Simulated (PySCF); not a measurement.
Radial density of Th(63+) (thorium, charge +63)

UHF, [Ar] 3d9, 2D determinant. Calculation: PySCF 2.14, in an uncontracted even-tempered set (16 s from 18 bohr⁻², ratio 2.5; 10 p from 23 bohr⁻², ratio 2.5; 7 d from 23 bohr⁻², ratio 2.5; 4 f from 95 bohr⁻², ratio 2.7; 3 g from 140 bohr⁻², ratio 2.7); the non-relativistic Hamiltonian (point nucleus).

```tsv
r (bohr)	4πr²ρ (e/bohr)	4πr²(ρα − ρβ)
0.000313	0.6085	0.0000
0.000526	1.657	0.0000
0.000885	4.394	0.0000
0.00149	11.15	-0.0001
0.00251	26.29	-0.0001
0.00421	54.76	-0.0003
0.00709	93.07	-0.0004
0.0119	115.7	0.0018
0.0201	106.6	0.0356
0.0337	129.1	0.3833
0.0567	156.1	2.4564
0.0954	120.1	7.1181
0.161	115.3	5.7635
0.270	15.17	0.5810
0.454	0.1009	0.0033
```

A non-relativistic calculation at this Z misses sizeable relativistic shifts. Spin-orbit coupling, absent here, splits the open shell strongly.
